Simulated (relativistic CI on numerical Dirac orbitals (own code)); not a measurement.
**Line list: Electric-dipole lines, Bk³⁷⁺**

Method of calculation: Dirac-Coulomb-Breit CI, KLI orbitals optimised for each configuration, model QED (radiative potential, 1s self-energy scaled to tabulated hydrogen-like ionisation energies), unscaled Slater integrals (own radial code, finite nucleus).

Configuration list (outside the closed core [Kr]): 4d10 4f14, 4d10 4f13 5s, 4d10 4f12 5s2, 4d10 4f13 5p, 4d10 4f12 5s 5p, 4d10 4f13 5d, 4d10 4f12 5p2, 4d10 4f12 5s 5d, 4d9 4f14 5s, 4d9 4f13 5s2, 4d10 4f12 5p 5d, 4d10 4f13 5f, 4d9 4f13 5s 5p, 4d9 4f14 5p, 4d10 4f13 6s, 4d10 4f12 5d2. Levels of other configurations are missing.

```
λ vac (nm)                    Lower                        Upper   A (s⁻¹)  E lower (eV)  E upper (eV)
    3.0966   4d10 4f13 5s 1F°_3 [3]       4d9 4f14 5s 1D_2 [103]  3.69e+12       221.500       621.884
    3.1011   4d10 4f13 5s 3F°_4 [2]       4d9 4f14 5s 3D_3 [102]  3.57e+12       220.535       620.346
    5.3288    4d10 4f13 5p 3G_4 [7]      4d10 4f13 5d 3G°_4 [43]  7.98e+11       300.988       533.654
    5.3353    4d10 4f13 5p 3D_3 [6]      4d10 4f13 5d 3F°_3 [42]  1.03e+12       300.198       532.582
    5.3798    4d10 4f13 5p 3G_3 [8]      4d10 4f13 5d 3H°_4 [62]  1.36e+12       316.423       546.885
    5.3871    4d10 4f13 5p 3G_4 [7]      4d10 4f13 5d 3H°_5 [41]  1.36e+12       300.988       531.136
    6.3138  4d10 4f12 5s2 1I_6 [26]  4d10 4f12 5s 5p 1I°_6 [192]  1.13e+12       475.640       672.010
    6.3603  4d10 4f12 5s2 3H_5 [21]  4d10 4f12 5s 5p 3H°_5 [168]  9.50e+11       465.827       660.761
    6.3609  4d10 4f12 5s2 3H_6 [18]  4d10 4f12 5s 5p 3H°_6 [130]  1.05e+12       450.485       645.399
    6.3912  4d10 4f12 5s2 3F_4 [19]  4d10 4f12 5s 5p 3G°_5 [134]  8.50e+11       452.335       646.327
    6.4258  4d10 4f12 5s2 3H_5 [21]  4d10 4f12 5s 5p 3I°_6 [162]  1.01e+12       465.827       658.774
    6.4303  4d10 4f12 5s2 1I_6 [26]  4d10 4f12 5s 5p 1K°_7 [186]  9.93e+11       475.640       668.454
    6.4380  4d10 4f12 5s2 3H_6 [18]  4d10 4f12 5s 5p 3I°_7 [127]  9.53e+11       450.485       643.067
    6.5078   4d10 4f13 5s 3F°_4 [2]       4d10 4f13 5p 3F_4 [13]  4.39e+11       220.535       411.051
    6.6004   4d10 4f13 5s 1F°_3 [3]       4d10 4f13 5p 1F_3 [12]  5.46e+11       221.500       409.343
    6.6303   4d10 4f13 5s 3F°_4 [2]       4d10 4f13 5p 3G_5 [10]  7.02e+11       220.535       407.532
    6.6321   4d10 4f13 5s 3F°_3 [5]       4d10 4f13 5p 3G_4 [15]  6.99e+11       237.363       424.310
    6.6574   4d10 4f13 5s 1F°_3 [3]       4d10 4f13 5p 1D_2 [11]  6.61e+11       221.500       407.735
    8.6732   4d10 4f13 5p 3G_4 [15]      4d10 4f13 5d 3H°_5 [93]  4.60e+11       424.310       567.262
    8.6787   4d10 4f13 5p 3G_5 [10]      4d10 4f13 5d 3H°_6 [68]  4.40e+11       407.532       550.393
```

Terms are leading LS components. Brackets give the number of a level in order of energy, since labels repeat. The list gives strong lines, with weight on those to low levels, without lines whose two gauges differ by over a factor of 2.5, among the lowest 200 of 1948 levels, so that lines to higher ones, which can be the strongest, are missing. Levels whose partners in the same complex of configurations lie outside the list can be far off, and so can their lines. Rates are taken at the computed energies, electric ones in the length gauge.

At this charge energies of transitions that change n are usually good to better than 1 %, and those within a shell (Δn = 0) to a few per cent.

LS names give the leading component of a level, which can be under half, so a name can repeat, a term be missing and a line seem to break the LS rules.

Time and hardware: the calculation behind this needed 2.9 s (wall time) on one thread (processor not recorded).
